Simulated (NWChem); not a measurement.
|  | SMILES | formula | geometry optimised at |
|---|---|---|---|
| A | [NH2][SnH2][Cl] | SnNH4Cl | PBE0/def2-SVP |
| B | [NH]1[Cd]([F])<-[NH]=C1 | CH3CdFN2 | PBE-D3(BJ)/def2-SVP |
| C | C(C)[Te]N | C2H7NTe | PBE-D3(BJ)/def2-SVP |
| D | C(C=C)CO | C4H8O | PBE-D3(BJ)/def2-SVP |

Q: Rank by dipole moment, lowest first, as NWChem gives it at PBE/def2-SVP; def2 core potentials past Kr. Flexible species stand in one conformer each, which need not be the lowest.

A: D (1.45 D), A (1.82 D), C (2.16 D), B (4.48 D)
